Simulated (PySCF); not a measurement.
# SMILES c1(N)cc[o+]c(B(F)F)c1, [C5H5BF2NO]+, charge +1

Geometry:
```csv
atom,x (Å),y (Å),z (Å)
N1,-2.047,-1.221,0.616
C2,-1.081,-0.372,0.319
C3,-1.269,1.039,0.362
C4,-0.227,1.855,0.047
O5,0.964,1.395,-0.297
C6,1.200,0.077,-0.357
B7,2.679,-0.326,-0.770
F8,3.570,0.592,-0.984
F9,2.951,-1.598,-0.877
C10,0.221,-0.824,-0.065
H11,-1.899,-2.224,0.583
H12,-2.969,-0.900,0.892
H13,-2.227,1.481,0.640
H14,-0.273,2.946,0.050
H15,0.454,-1.889,-0.128
```

Total charge +1.

Level of theory: quadratic response CAM-B3LYP/aug-cc-pVDZ first hyperpolarisability, Taylor convention, gas phase in PySCF. Geometry: PBE0-D3(BJ)/def2-SVP.

Problem. What is the first hyperpolarisability, and how does it disperse?

Solution. In au, Taylor convention; the vector part is βᵢ = ⅓ Σⱼ (βᵢⱼⱼ + βⱼᵢⱼ + βⱼⱼᵢ):
| process | λ (nm) | β vector norm | β HRS | depolarisation ratio |
| --- | --- | --- | --- | --- |
| static β(0;0,0) | ∞ | 105.6 | 76.9 | 2.08 |
| second harmonic β(−2ω;ω,ω) | 1907 | 116.8 | 83.2 | 2.13 |
| Pockels β(−ω;ω,0) | 1907 | 109.2 | – | – |
| second harmonic β(−2ω;ω,ω) | 1064 | 147.5 | 100.7 | 2.24 |
| Pockels β(−ω;ω,0) | 1064 | 117.6 | – | – |

Problem. Which lowest excitations and polarisabilities go with it?

Solution. S1 5.24 eV (f = 0.192); S2 5.54 eV (f = 0.063); S3 6.12 eV (f = 0.276); isotropic α 78.4 au static, 78.7 au at 1907 nm, 79.4 au at 1064 nm, 79.7 au at 953.5 nm, 82.9 au at 532 nm.

Run time: the PySCF run behind this (15 atoms in its input) took 70 s of wall time on one thread of Arm Neoverse V2, with a peak memory of 1.2 GiB. The host was shared, so the time is rough.
